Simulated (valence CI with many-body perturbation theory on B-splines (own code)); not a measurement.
Ladder of approximations for No LIV

Computed by valence CI with perturbative core correlation (CI+MBPT): three valence electrons over a frozen Dirac-Fock core [Kr] 4d10, a basis of 8 s, 8 p, 9 d, 9 f, 6 g, 3 h, 2 i functions for each j, with the one-electron correlation potential Σ1 (screened to all orders), the two-electron term Σ2, the three-electron term Σ3, Breit, model QED; selected single and double excitations, second order for the rest (own B-spline code, finite nucleus).

The last digits are not significant, and no measured levels were compared; by estimate large intervals hold to a few tenths of a per cent, small ones and those within an open d or f shell to about a per cent. Core correlation moves these levels by up to 8700 cm⁻¹, and in measured spectra 5 to 20 % of such shifts remained as error; rates that hang on mixing are uncertain with them. Only levels of the ground parity were solved; by the run's estimate the other parity begins above the list, which can be wrong where configurations are misplaced.

Each rung adds one term. CI alone is the Dirac-Coulomb CI over the frozen core; QED comes last and gives the full result, which names the levels. Energies are above (4f5/2^3) J=9/2 on the same rung, in cm⁻¹.

Levels are named by their leading jj configuration (3d3/2^4 stands for four electrons in 3d with j = 3/2), which in mixed levels can hold well under half, so a name can repeat and another be missing. Letters in brackets count levels of one name in rising energy.

| Level | CI alone |
| --- | --- |
| (4f5/2^3) J=3/2 | 70260 |
| (4f5/2^3) J=5/2 | 116019 |
| (4f5/2^2 4f7/2) J=11/2 [a] | 199590 |
| (4f5/2^2 4f7/2) J=9/2 [a] | 236272 |
| (4f5/2^2 4f7/2) J=13/2 | 265393 |
| (4f5/2^2 4f7/2) J=5/2 [a] | 262488 |
| (4f5/2^2 4f7/2) J=3/2 [a] | 263507 |
| (4f5/2^2 4f7/2) J=7/2 [a] | 266998 |
| (4f5/2^2 4f7/2) J=15/2 | 301745 |
| (4f5/2^2 4f7/2) J=7/2 [b] | 299148 |
| (4f5/2^2 4f7/2) J=1/2 | 320056 |
| (4f5/2^2 4f7/2) J=5/2 [b] | 319838 |
| (4f5/2^2 4f7/2) J=3/2 [b] | 321114 |
| (4f5/2^2 4f7/2) J=11/2 [b] | 327305 |
| (4f5/2^2 4f7/2) J=9/2 [b] | 353508 |
| (4f5/2 4f7/2^2) J=13/2 [a] | 429004 |

Question: What do these energies become with core correlation, Breit and QED?

Answer: (4f5/2^3) J=3/2 69569 (-690); (4f5/2^3) J=5/2 114788 (-1231); (4f5/2^2 4f7/2) J=11/2 [a] 197250 (-2340); (4f5/2^2 4f7/2) J=9/2 [a] 233161 (-3111); (4f5/2^2 4f7/2) J=13/2 258284 (-7110); (4f5/2^2 4f7/2) J=5/2 [a] 259962 (-2525); (4f5/2^2 4f7/2) J=3/2 [a] 262566 (-941); (4f5/2^2 4f7/2) J=7/2 [a] 263415 (-3583); (4f5/2^2 4f7/2) J=15/2 290710 (-11034); (4f5/2^2 4f7/2) J=7/2 [b] 295465 (-3683); (4f5/2^2 4f7/2) J=1/2 315706 (-4351); (4f5/2^2 4f7/2) J=5/2 [b] 315761 (-4077); (4f5/2^2 4f7/2) J=3/2 [b] 316748 (-4366); (4f5/2^2 4f7/2) J=11/2 [b] 318710 (-8595); (4f5/2^2 4f7/2) J=9/2 [b] 344286 (-9222); (4f5/2 4f7/2^2) J=13/2 [a] 423012 (-5992).

Question: How does the ionisation energy move along the ladder, and which term matters most?

Answer: CI alone 3014.5, + Σ1 3018.6, + Σ2 3026.3, + Σ3 3026.4, + Breit 3025.0, + QED 3025.3 eV. The largest step is Σ2, 7.7 eV. NIST lists 2950 ± 150 eV (theoretical).

The run behind this took 94 s (wall time) on one thread of Arm Neoverse V1. The host was shared, so the time is rough.
